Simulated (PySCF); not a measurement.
C7H14P (charge +1).
Atom-mapped SMILES: `[CH2:1]=[CH:2][CH2:3][P@H+:4]([CH3:5])[C:6](=[CH2:7])[CH3:8]` (hydrogens: H9, H10 on C1; H11 on C2; H12, H13 on C3; H14 on P4; H15, H16, H17 on C5; H18, H19 on C7; H20, H21, H22 on C8)

Structure used (PBE0-D3(BJ)/def2-SVP), in Å, numbered top down from 1:
```
atom  x, y, z in Å
C1     3.3881   -0.2464    0.2379
C2     2.4002   -0.7312   -0.5161
C3     1.0230   -1.0283   -0.0020
P4    -0.1808    0.2097   -0.5797
C5     0.2816    1.8368    0.0293
C6    -1.8679   -0.2250   -0.1390
C7    -2.7354   -0.4429   -1.1368
C8    -2.1813   -0.3226    1.3245
H9     3.2564   -0.0417    1.3056
H10    4.3786   -0.0604   -0.1843
H11    2.5789   -0.9439   -1.5765
H12    0.6480   -2.0075   -0.3451
H13    0.9833   -1.0203    1.1000
H14   -0.1133    0.2374   -1.9883
H15    0.1983    1.8544    1.1260
H16   -0.3884    2.5945   -0.4012
H17    1.3223    2.0471   -0.2572
H18   -2.4586   -0.3621   -2.1917
H19   -3.7735   -0.7146   -0.9194
H20   -3.2410   -0.5735    1.4673
H21   -1.9877    0.6255    1.8513
H22   -1.5833   -1.1055    1.8187
```

Level: PBE0/pcSseg-1 in PySCF, non-relativistic, on one gas-phase PBE0-D3(BJ)/def2-SVP geometry that isn't relaxed in the solvent. The solvent is an IEF-PCM continuum (van der Waals radii × 1.2). Specific hydrogen bonds and non-electrostatic terms are outside this model.

```csv
run,E − E(gas) (kcal/mol),HOMO (eV),HOMO–LUMO gap (eV)
gas,0.00,-11.63,6.53
P,-50.83,-8.01,6.76
Q,-45.94,-8.33,6.73
```

**Question.** The runs were made in acetone and tetrahydrofuran. Which run belongs to which solvent?

**Answer.** P = acetone, Q = tetrahydrofuran. The dielectric constants are 7.426 (tetrahydrofuran), 20.49 (acetone), and the energy falls further as ε rises. In this model the ground state sees the solvent through ε alone.

**Question.** How constant is the ratio of the lowering to 1 − 1/ε?

**Answer.** 
| solvent | 1 − 1/ε | E − E(gas) (kcal/mol) | ratio (kcal/mol) | polarisation term (kcal/mol) |
| --- | --- | --- | --- | --- |
| tetrahydrofuran | 0.865 | -45.94 | -53.1 | -46.96 |
| acetone | 0.951 | -50.83 | -53.4 | -52.25 |

The ratio changes by +0.7 % in size from tetrahydrofuran to acetone. The polarisation term is half the interaction of the solute with the induced surface charges.

Cost: 3 timed runs behind this (PBE0/pcSseg-1 NMR shielding; inputs of 22 atoms) took 19 to 26 s of wall time each, on one thread of AMD EPYC 9R45. The hosts were shared, so the times are rough.
